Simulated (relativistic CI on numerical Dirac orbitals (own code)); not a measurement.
Md¹⁴⁺: q coefficients and field-shift factors

Method of calculation: Dirac-Coulomb-Breit CI, separate exchange-only KLI orbitals for each configuration, derivatives by finite differences, unscaled Slater integrals, QED left out (own radial code, finite nucleus).

CI space (outside the closed core [Xe] 4f14 5d10 6s2): 5f6 6p. The list is cut by size and lacks configurations that can hold low levels.

With x = (α/α₀)² − 1 an excitation energy changes as ω = ω₀ + qx; K = 2q/ω₀ is the relative enhancement. Terms are leading LS components, so labels can repeat. The field-shift factor is F = δν/δ⟨r²⟩ for the transition from the lowest level.

Lowest level 5f6 6p 6F°_1/2.

```csv
Level,ω₀ (cm⁻¹),q (cm⁻¹),F (GHz/fm²)
5f6 6p 6D°_1/2,5522.9,8978,10.2
5f6 6p 8G°_3/2,9059.1,17670,12.5
5f6 6p 8G°_5/2,15296.1,24120,17.9
5f6 6p 6D°_3/2,18966.4,22440,10.6
5f6 6p 8G°_7/2,20711.8,27460,20.6
5f6 6p 8G°_9/2,25714.9,29170,21.6
5f6 6p 6G°_11/2,29956.1,27680,19.6
5f6 6p 6D°_5/2,30113.0,33710,11.3
5f6 6p 8G°_1/2,30498.7,24000,17.3
5f6 6p 6G°_13/2,33269.7,16060,12.1
5f6 6p 6D°_7/2,36919.8,38010,11.1
5f6 6p 8D°_9/2,41007.8,39970,10.4
5f6 6p 6F°_3/2,41109.1,27170,21.2
```

At this charge energies of transitions that change n are usually good to better than 1 %, and those within a shell (Δn = 0) to a few per cent. Terms inside the open d or f shell come out 10 to 20 % too wide with unscaled integrals. Levels and lines within the n = 5 or 6 shells can be off by up to 10 % or somewhat more, and those that change n by about 2 %, since core polarisation is missing.

Question: Which transition from the lowest level has the largest |K|?

Answer: 5f6 6p 8G°_3/2 at 9059.1 cm⁻¹, K = 3.9.
